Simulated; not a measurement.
Two isomers of CH6FNSi2: A = `FC1([SiH3])N[SiH2]1`, B = `CN1[SiH2][SiH]1F`.

Isolated molecules relaxed with PBE0-D4/def2-TZVP; ΔE leaves out vibrations. CBS: MP2 limit from def2 TZ/QZ plus the TZ coupled-cluster correction, frozen cores. Functionals use def2-TZVPP. B3LYP here is the variant with VWN-RPA as its local correlation; programs differ in this.

Q: Which is lower in electronic energy at CCSD(T)/CBS, and by how much? (Estimate.)

A: the program gave: B, by 70.1 kcal/mol.

Q: Give E(B) − E(A) in kcal/mol with CCSD/def2-TZVPP, B3LYP-D4, CCSD(T)/def2-TZVPP, B2PLYP, ωB97M-V, r2SCAN-D4, MP2/def2-TZVPP. (An estimate is asked.)

A: The calculation gave: CCSD/def2-TZVPP -70.4, B3LYP-D4 -67.9, CCSD(T)/def2-TZVPP -69.7, B2PLYP -69.7, ωB97M-V -67.2, r2SCAN-D4 -68.3, MP2/def2-TZVPP -71.9. None reverses the order clearly.

Largest T1 diagnostic: 0.014.

From PBE to PBE0 (25 % exact exchange), in def2-TZVPP and without D4, E(B) − E(A) moves by −2.5 kcal/mol.

Wall-clock times of runs on species here (11 atoms): PBE0-D4/def2-TZVPP single point (2 runs), 3.6 to 4.2 s each; CCSD(T)/def2-TZVPP single point (2 runs), 3 min each. They ran on 4 threads of Arm Neoverse V1. The hosts were shared, and the program was a development build.
